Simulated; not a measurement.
Gas-phase reaction R1 + R2 → P1 + P2, each structure at its B3LYP-D3(BJ)/def2-SVP stationary point, reached from a drawn start (curvature not checked).
R1: C8H20O4Si (SMILES CCO[Si](OCC)(OCC)OCC), charge 0, multiplicity 1.
R2: O atom, charge 0, multiplicity 3.
P1: C6H16O4Si (SMILES CCO[Si](O)(OCC)OCC), charge 0, multiplicity 1.
P2: C2H4O (SMILES CC=O), charge 0, multiplicity 1.

P less R. No zero-point or thermal terms; singlets are restricted closed shells; open shells are unrestricted; no spin–orbit coupling. One arrangement of each flexible species, with no search for the lowest.

Programs: an electronic-structure code (Gaussian basis) for Hartree–Fock, density functionals and correlated methods. Each number belongs to the level named beside it.

Question: One of these levels gives -107.86 kcal/mol for the reaction energy. Which?
A) PBE/def2-TZVPP
B) r2SCAN/def2-TZVPP
C) HF/cc-pV(T+d)Z
D) HF/cc-pV(D+d)Z

Answer: A, PBE/def2-TZVPP. The others give -45.93 (HF/cc-pV(D+d)Z), -50.39 (HF/cc-pV(T+d)Z), -98.56 (r2SCAN/def2-TZVPP)

The program is a code for electronic structure.
